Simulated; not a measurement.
Kinetic energies: the exact non-interacting value of the Kohn-Sham orbitals and orbital-free approximations, in hartree. Species: As29+ [He] 2s2; Cl15+ [He]; Cm+ [Rn] 5f7 7s2. Calculated with a radial shooting solver on a logarithmic mesh with Libxc functionals: non-relativistic Kohn-Sham, exchange-only PBE, spin-polarised, spherical densities, point nucleus. Every spin shell is full or empty, so the densities are truly spherical. Functionals are evaluated on that one density, not self-consistently.

functional        As29+    Cl15+      Cm+
exact           1309.98  278.278  28390.9
Thomas-Fermi     1163.1   254.73    27159
von Weizsacker   1133.8   278.28   9452.3
TF + vW          2296.9   533.01    36612
TF + vW/9        1289.0   285.65    28210
LC94             1289.9   284.27    28403
APBEK            1290.3   283.85    28408
revAPBEK         1300.0   286.33    28443
Perdew 92        1289.3   285.72    28212
Thakkar          1291.9   284.83    28160
Pearson          1238.0   271.56    28172
LKT              1938.2   452.08    32613
PG1              1845.9   431.66    31677
DePristo-Kress   1275.0   286.11    28337
Ernzerhof        1314.0   296.51    28263

Time and hardware: 3 timed runs behind this took 0.09 to 0.48 s of wall time each, on one thread (processor not recorded).
